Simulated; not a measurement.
**Nudged elastic band run: Cl3FGeH2O**

input.yaml

```yaml
crystal:
  periodic: [false, false, false]
  atoms:
    - { symbol: Ge, position_ang: [0.048929, 0.057595, -0.0924] }
    - { symbol: F, position_ang: [0.214747, -0.01745, 1.660007] }
    - { symbol: Cl, position_ang: [2.137753, -0.029934, -0.658967] }
    - { symbol: Cl, position_ang: [-0.624403, 1.928977, -0.89874] }
    - { symbol: Cl, position_ang: [-0.746297, -1.763858, -0.978731] }
    - { symbol: O, position_ang: [-2.227575, 0.061946, 0.858369] }
    - { symbol: H, position_ang: [-2.534527, -0.835309, 0.614952] }
    - { symbol: H, position_ang: [-1.930128, -0.031668, 1.78691] }
basis:
  gaussian: { orbitals: def2-SVP }
hamiltonian:
  xc: pbe
  dispersion: d4
neb:
  order_check: false
  images: 7
  f_tol: 0.05
  max_iterations: 60
  final_atoms:
    - { symbol: Ge, position_ang: [-0.44993497, -0.12988207, -0.48300403] }
    - { symbol: F, position_ang: [-0.34949547, 1.04060972, 2.32856463] }
    - { symbol: Cl, position_ang: [1.53878682, -0.67595642, 0.08467417] }
    - { symbol: Cl, position_ang: [-0.59152644, 1.93229825, -1.00678237] }
    - { symbol: Cl, position_ang: [-1.03746897, -1.36133398, -2.15851429] }
    - { symbol: O, position_ang: [-1.65306313, -0.49431002, 0.80163253] }
    - { symbol: H, position_ang: [-2.10545935, -1.34399593, 0.63204392] }
    - { symbol: H, position_ang: [-1.0133395, 0.40286945, 2.09278543] }
  initial_path:
    images:
      - { positions_ang: [[0.048929, 0.057595, -0.0924], [0.214747, -0.01745, 1.660007], [2.137753, -0.029934, -0.658967], [-0.624403, 1.928977, -0.89874], [-0.746297, -1.763858, -0.978731], [-2.227575, 0.061946, 0.858369], [-2.534527, -0.835309, 0.614952], [-1.930128, -0.031668, 1.78691]] }
      - { positions_ang: [[0.03790335, 0.04276378, -0.06636596], [0.15372829, -0.01212376, 1.75536553], [2.13093141, -0.02408766, -0.66728176], [-0.72472547, 1.8990124, -0.86155368], [-0.81739257, -1.77635962, -0.91907569], [-2.16325005, 0.04712922, 0.80159762], [-2.52753289, -0.78344802, 0.47434185], [-1.75116307, -0.02258736, 1.77437208]] }
      - { positions_ang: [[0.0268777, 0.02793256, -0.04033192], [0.09270958, -0.00679751, 1.85072407], [2.12410981, -0.01824131, -0.67559652], [-0.82504793, 1.86904781, -0.82436735], [-0.88848815, -1.78886123, -0.85942038], [-2.0989251, 0.03231245, 0.74482624], [-2.52053877, -0.73158704, 0.3337317], [-1.57219814, -0.01350672, 1.76183417]] }
      - { positions_ang: [[0.01585205, 0.01310134, -0.01429788], [0.03169087, -0.00147127, 1.9460826], [2.11728822, -0.01239497, -0.68391128], [-0.9253704, 1.83908321, -0.78718103], [-0.95958372, -1.80136285, -0.79976507], [-2.03460015, 0.01749567, 0.68805486], [-2.51354466, -0.67972605, 0.19312155], [-1.39323321, -0.00442608, 1.74929625]] }
      - { positions_ang: [[0.0048264, -0.00172988, 0.01173615], [-0.02932784, 0.00385498, 2.04144113], [2.11046662, -0.00654863, -0.69222604], [-1.02569286, 1.80911862, -0.74999471], [-1.0306793, -1.81386447, -0.74010976], [-1.9702752, 0.0026789, 0.63128348], [-2.50655054, -0.62786507, 0.0525114], [-1.21426828, 0.00465456, 1.73675833]] }
      - { positions_ang: [[-0.10886394, -0.03376792, -0.11194889], [-0.10936974, 0.26304366, 2.11322201], [1.96754667, -0.17390057, -0.49800098], [-0.91715126, 1.83991352, -0.81419162], [-1.03237671, -1.70073185, -1.09471089], [-1.89097218, -0.12156833, 0.67387075], [-2.40627774, -0.80689779, 0.19739453], [-1.16403608, 0.10420828, 1.82576511]] }
      - { positions_ang: [[-0.22255429, -0.06580597, -0.23563394], [-0.18941165, 0.52223235, 2.18500288], [1.82462672, -0.34125252, -0.30377593], [-0.80860965, 1.87070843, -0.87838854], [-1.03407413, -1.58759922, -1.44931203], [-1.81166917, -0.24581556, 0.71645801], [-2.30600494, -0.9859305, 0.34227766], [-1.11380389, 0.203762, 1.91477188]] }
      - { positions_ang: [[-0.33624463, -0.09784402, -0.35931899], [-0.26945356, 0.78142103, 2.25678376], [1.68170677, -0.50860447, -0.10955088], [-0.70006804, 1.90150334, -0.94258545], [-1.03577155, -1.4744666, -1.80391316], [-1.73236615, -0.37006279, 0.75904527], [-2.20573214, -1.16496322, 0.48716079], [-1.0635717, 0.30331572, 2.00377866]] }
      - { positions_ang: [[-0.44993497, -0.12988207, -0.48300403], [-0.34949547, 1.04060972, 2.32856463], [1.53878682, -0.67595642, 0.08467417], [-0.59152644, 1.93229825, -1.00678237], [-1.03746897, -1.36133398, -2.15851429], [-1.65306313, -0.49431002, 0.80163253], [-2.10545935, -1.34399593, 0.63204392], [-1.0133395, 0.40286945, 2.09278543]] }
```

Run as:

```bash
$ dft run input.yaml --threads 4 --pin off --max-ram 5120MiB --backend cpu --events-out ev --progress --plain --runs-dir out
```

Output, in part (warnings, iteration lines, the closing report on the highest movable image, with atoms numbered from 0):

```
NEB end point (image 0): max|allowed force component| = 4.683e-3 eV/Å (the criterion of neb.relax_end_points is 1.000e-2)
NEB end point (image 8): max|allowed force component| = 1.369e-2 eV/Å (the criterion of neb.relax_end_points is 1.000e-2)
NEB iter   1: max|band force component| = 3.491e0 eV/Å  barrier→ = 3.0927 eV  barrier← = 2.8350 eV  Δτ_max = 0.1963 Å  (268 SCF iters)
NEB iter   2: max|band force component| = 2.845e0 eV/Å  barrier→ = 1.7608 eV  barrier← = 1.5031 eV  Δτ_max = 0.2000 Å  (236 SCF iters)
NEB iter   3: max|band force component| = 1.768e0 eV/Å  barrier→ = 1.0040 eV  barrier← = 0.7463 eV  Δτ_max = 0.1921 Å  (217 SCF iters)
NEB iter   4: max|band force component| = 1.028e0 eV/Å  barrier→ = 0.8147 eV  barrier← = 0.5570 eV  Δτ_max = 0.1945 Å  (203 SCF iters)
NEB iter   5: max|band force component| = 7.739e-1 eV/Å  barrier→ = 0.7793 eV  barrier← = 0.5216 eV  Δτ_max = 0.1943 Å  (200 SCF iters)
NEB iter   6: max|band force component| = 5.672e-1 eV/Å  barrier→ = 0.7499 eV  barrier← = 0.4922 eV  Δτ_max = 0.0886 Å  (201 SCF iters)
NEB iter   7: max|band force component| = 2.575e-1 eV/Å  barrier→ = 0.7027 eV  barrier← = 0.4450 eV  CI = image 4  Δτ_max = 0.1589 Å  (196 SCF iters)
NEB iter   8: max|band force component| = 1.687e-1 eV/Å  barrier→ = 0.6893 eV  barrier← = 0.4316 eV  CI = image 4  Δτ_max = 0.1227 Å  (193 SCF iters)
NEB iter   9: max|band force component| = 2.177e-1 eV/Å  barrier→ = 0.6733 eV  barrier← = 0.4156 eV  CI = image 4  Δτ_max = 0.0614 Å  (191 SCF iters)
NEB iter  10: max|band force component| = 2.237e-1 eV/Å  barrier→ = 0.6639 eV  barrier← = 0.4062 eV  CI = image 4  Δτ_max = 0.0310 Å  (193 SCF iters)
NEB iter  11: max|band force component| = 8.795e-2 eV/Å  barrier→ = 0.6604 eV  barrier← = 0.4027 eV  CI = image 4  Δτ_max = 0.0617 Å  (190 SCF iters)
NEB iter  12: max|band force component| = 6.486e-2 eV/Å  barrier→ = 0.6542 eV  barrier← = 0.3965 eV  CI = image 4  Δτ_max = 0.0617 Å  (189 SCF iters)
NEB iter  13: max|band force component| = 6.889e-2 eV/Å  barrier→ = 0.6499 eV  barrier← = 0.3922 eV  CI = image 4  Δτ_max = 0.0310 Å  (190 SCF iters)
NEB iter  14: max|band force component| = 7.145e-2 eV/Å  barrier→ = 0.6485 eV  barrier← = 0.3908 eV  CI = image 4  Δτ_max = 0.0154 Å  (189 SCF iters)
NEB iter  15: max|band force component| = 5.432e-2 eV/Å  barrier→ = 0.6479 eV  barrier← = 0.3902 eV  CI = image 4  Δτ_max = 0.0309 Å  (194 SCF iters)
NEB iter  16: max|band force component| = 4.978e-2 eV/Å  barrier→ = 0.6471 eV  barrier← = 0.3894 eV  CI = image 4  Δτ_max = 0.0309 Å  (362 SCF iters)
NEB iter  17: max|band force component| = 7.751e-2 eV/Å  barrier→ = 0.6477 eV  barrier← = 0.3900 eV  CI = image 4  Δτ_max = 0.0154 Å  (29 SCF iters)
NEB iter  18: max|band force component| = 6.524e-2 eV/Å  barrier→ = 0.6466 eV  barrier← = 0.3889 eV  CI = image 4  Δτ_max = 0.0154 Å  (194 SCF iters)
NEB iter  19: max|band force component| = 5.029e-2 eV/Å  barrier→ = 0.6464 eV  barrier← = 0.3887 eV  CI = image 4  Δτ_max = 0.0147 Å  (192 SCF iters)
NEB iter  20: max|band force component| = 3.393e-2 eV/Å  barrier→ = 0.6463 eV  barrier← = 0.3886 eV  CI = image 4  Δτ_max = 0.0000 Å  (368 SCF iters)
Total energy: -98835.52047276 eV, -3632.1383842522 hartree
Atom 0 at    -0.363130     0.086194    -0.215589 Å, force     0.004350     0.001400    -0.006862 eV/Å
Atom 1 at    -0.239184     0.882239     1.659697 Å, force     0.000493    -0.003357     0.003716 eV/Å
Atom 2 at     1.602494    -0.751175     0.098919 Å, force     0.000382     0.000832    -0.001619 eV/Å
Atom 3 at    -0.558454     2.052599    -1.054032 Å, force    -0.000512    -0.000330     0.002647 eV/Å
Atom 4 at    -1.071753    -1.206098    -1.844039 Å, force     0.001577    -0.002865     0.001290 eV/Å
Atom 5 at    -1.848794    -0.439149     0.932994 Å, force    -0.014041     0.005467    -0.002936 eV/Å
Atom 6 at    -1.980058    -1.406705     1.000276 Å, force     0.005003    -0.001237     0.003712 eV/Å
Atom 7 at    -1.202623     0.152395     1.713174 Å, force     0.002748     0.000090     0.000052 eV/Å
Dipole moment:    -0.315051    -0.372998     0.341539 e Å
```

The run converged. The band force fell under the threshold earlier too, but the program's further tests of the path sent the band on. A vibrational analysis at the climbing image gives one clearly imaginary mode, 492i cm⁻¹: a first-order saddle point. The orbitals stay closed-shell, which can raise the energy where a bond breaks towards radicals; this wasn't checked here.

Final band (atoms are numbered from 1 in the order of the input):

```
image  path coordinate (Å)  energy (eV)  Ge1–F2 (Å)  O6–H8 (Å)  Ge1–O6 (Å)
    0                 0.00         0.00        1.76       0.98        2.47
    1                 0.66         0.10        1.77       0.98        2.38
    2                 1.32         0.27        1.79       0.98        2.28
    3                 1.98         0.38        1.82       0.99        2.17
    4                 2.64         0.65        2.04       1.17        1.95
    5                 2.93         0.51        2.24       1.39        1.87
    6                 3.23         0.35        2.49       1.55        1.83
    7                 3.53         0.27        2.79       1.66        1.81
    8                 3.82         0.26        3.05       1.70        1.80
```

Time of the run: 3.4 min on 4 threads of Arm Neoverse V2, with other jobs on the host, peak memory 0.19 GiB.
